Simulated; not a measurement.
Someone proposes this structure and relaxes it. W(O)2F2 (intended: bonds W1–O2, W1–O3, W1–F4, W1–F5), bond W1-O2 stretched by 1.4 A.

```xyz
5

W     -0.1153     0.0406     0.2069
O      2.1871    -0.6413    -1.7285
O      0.3303     0.0251     1.8309
F     -0.8628     1.6566    -0.2344
F     -1.5393    -1.0810    -0.0749
```
Charge 0, spin multiplicity 3.

Method: PBE0/def2-TZVP with def2 ECPs, unrestricted as run.

After 14 energy evaluations the energy has fallen by 79.7 kcal/mol and the intended bonds are there. Against the start: Newly counted as bonds: W1–O2 (3.08 → 1.88 Å). The end point (Cs): first-order saddle, 121i cm⁻¹. The lowest imaginary mode moves mainly O3, F4, F5, O2. The symmetry of the start probably held the run here.
Displaced along the imaginary mode, the structure relaxes by a further 5.01 kcal/mol and now the bonds are those of the previous point (now against before: O–W 1.73/1.83 against 1.69/1.88 Å; sorted bond angles differing by up to 21°, perhaps another electronic state). The end point (C1): minimum.

Final geometry:
Distances (Å): W1–O2 1.826, W1–O3 1.730, W1–F4 1.859, W1–F5 1.869; angles (°): O2–W1–O3 90.5, O2–W1–F4 135.7, O2–W1–F5 99.1, O3–W1–F4 104.2, O3–W1–F5 135.2, F4–W1–F5 98.9.

At the end point <S²> = 2.03. Spin–orbit coupling is left out, which matters for heavy atoms. The multiplicity was held at 3; other spin states were not compared, and one may lie lower. Bonds are judged by distance (1.2 times the sum of covalent radii, 1.32 for bridging hydrogen, 1.5 where pieces are held stiffly; atoms across a flat four-ring of two O, N, S or halogen bridges, and doubly bridged s-block atoms, are not joined).
